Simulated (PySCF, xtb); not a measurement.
thiolane (C4H8S), SMILES C1CCSC1.

GFN2-xTB (xtb) at its own geometry gives an orbital gap of 3.91 eV and a dipole moment of 2.88 D.

Geometry optimised at B3LYP-D3(BJ)/def2-SVP. The values are those of a single conformer.

Question: What does ωB97X/def2-TZVP run with PySCF give? (Estimate from the structure and the level; the computed values follow.)

Answer: gap 11.53 eV (levels -8.53 and 3.00 eV), dipole 2.14 D.
